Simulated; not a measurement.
All-electron atom: Fm LXXIX in [Ar] 3d4.

All-electron calculation, scalar-relativistic Kohn-Sham, BLYP, spin-polarised, spherical densities, finite nucleus; open shells are filled with parallel spins first (spin-orbit coupling, left out, can overturn this in heavy ions); Fermi nuclear charge, rms radius 5.89 fm (estimated from 0.836 A^(1/3) + 0.57 fm). Program: a radial shooting solver on a logarithmic mesh with Libxc functionals.

Energy parts (hartree):
total: -27525.1830
kinetic: 34996.7819
electron-nucleus: -65081.1001
Hartree: 2863.4889
exchange-correlation: -304.3537

Orbitals (lengths in bohr, moments of r in powers of bohr; r(max) is where P^2 peaks):
orbital	occ.	eigenvalue (hartree)	r(max)	<r^2>
1s up	1	-5480.294	0.006919	0.0002049
1s down	1	-5480.280	0.006919	0.0002049
2s up	1	-1248.206	0.04216	0.002997
2s down	1	-1247.239	0.04214	0.002993
2p up	3	-1049.948	0.03695	0.002802
2p down	3	-1049.077	0.03693	0.002797
3s up	1	-475.7551	0.1175	0.01793
3s down	1	-474.4171	0.1176	0.01797
3p up	3	-419.9505	0.1212	0.01937
3p down	3	-418.6809	0.1213	0.01942
3d up	4	-383.1215	0.09814	0.01568
3d down	0	-381.5368	0.09828	0.01574
4s up	0	-245.1699	0.2410	0.06574
4s down	0	-244.6489	0.2414	0.06603
4p up	0	-223.5050	0.2537	0.07271
4p down	0	-223.0411	0.2542	0.07309

The highest occupied level is 3d up at -10425.3 eV. The spin density at the nucleus is -523 e/bohr^3 (1s -75, 2s -1385, 3s 937). For comparison, the ionisation energy in NIST's Atomic Spectra Database is 10660 eV (theoretical). In exact Kohn-Sham theory the highest level is minus the ionisation energy, but local and semilocal functionals leave it too shallow, through self-interaction and a potential that decays too fast; potentials with the right tail come closer.

The calculation behind this took 0.19 s on one thread (processor not recorded).
